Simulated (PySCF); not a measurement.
AgF (SMILES [F][Ag]), singlet, at a GFN2-xTB geometry (such geometries of metal compounds can be far from the true shape) (core potentials on Ag).

Input for PySCF:
```python
from pyscf import gto, scf, dft

mol = gto.Mole()
mol.atom = '''
    Ag   -0.00000000   -0.00000000   -0.31678464
    F     0.00000000    0.00000000    1.65431980
'''
mol.basis = 'def2-svp'
mol.ecp = {'Ag': 'def2-svp'}
mol.verbose = 4
mol.build()

mf = dft.RKS(mol)
mf.xc = 'pbe0'
mf.kernel()
```

Question: What is the computed HOMO energy (PBE0/def2-SVP (PySCF))?

Answer: -7.73 eV

Question: Predict the HOMO-LUMO gap from PBE0/def2-SVP.

Answer: 4.67 eV

Question: What is the computed Mulliken (on the basis functions themselves) charges in atom order (PBE0/def2-SVP)?

Answer: Ag1 0.47, F2 -0.47
